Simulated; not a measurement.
Reactions of `FC[NH][ZnH]`.

Computed with an electronic-structure code on PBE0-D4/def2-TZVP structures; ΔE is electronic, products minus reactants. CCSD(T)/CBS is the MP2 limit (def2-TZVPP, def2-QZVPP) plus CCSD(T) − MP2 in def2-TZVPP, frozen cores. This one scheme is used for every species. DFT in def2-TZVPP. For Ge outer-core shells are correlated without core-valence functions, which leaves a few kJ/mol of doubt a bond. Scalar relativity is left out up to krypton. One conformer a species, not always the lowest.

| reaction | ωB97M-V (kJ/mol) | HF/CBS(def2) (kJ/mol) | CCSD(T)/CBS(def2) (kJ/mol) |
| --- | --- | --- | --- |
| `FC[NH][ZnH]` + `C#C[SiH2]F` → `C#[C][ZnH]` + `FCN[SiH2]F` | -58 | -63 | -51 |
| `FC[NH][ZnH]` + `N=CO` → `O/C=[N]/[ZnH]` + `NCF` | -8 | -10 | -7 |
| `FC[NH][ZnH]` + `C=CCF` → `C=[CH][ZnH]` + `FCNCF` | 43 | 48 | 49 |
| `FC[NH][ZnH]` + `BNC` → `BN(C)CF` + `[NH2][ZnH]` | 4 | 8 | 0 |
| `FC[NH][ZnH]` + `[Cl][GeH3]` → `F[CH2][GeH2][Cl]` + `[NH2][ZnH]` | 2 | 12 | -3 |
| `FC[NH][ZnH]` + CH₃OH → `O[CH2][ZnH]` + `NCF` | 60 | 74 | 66 |
| `FC[NH][ZnH]` + CH₃SH → `C[S][ZnH]` + `NCF` | -65 | -74 | -65 |
| `FC[NH][ZnH]` + H₂ → `[ZnH2]` + `NCF` | -2 | -22 | 7 |
| `FC[NH][ZnH]` + `F[SiH2]NP` → `P[NH][ZnH]` + `FCN[SiH2]F` | 2 | -2 | 1 |
| `FC[NH][ZnH]` + `CN[SiH2][SiH3]` → `C[NH][ZnH]` + `FCN[SiH2][SiH3]` | 10 | 14 | 11 |

Largest T1 diagnostic: 0.017, for `O/C=[N]/[ZnH]`.

Wall times of runs on species here (2 to 13 atoms): PBE0-D4/def2-TZVPP single point (26 runs), 0.05 to 4.8 s each; PBE0-D4/def2-TZVP vibrational analysis (19 runs), 0.15 s to 4.4 min each. They ran on 2 to 4 threads of various AMD EPYC, Arm Neoverse and Intel Xeon processors (where recorded). Some hosts were shared with other jobs. The program was a development build.
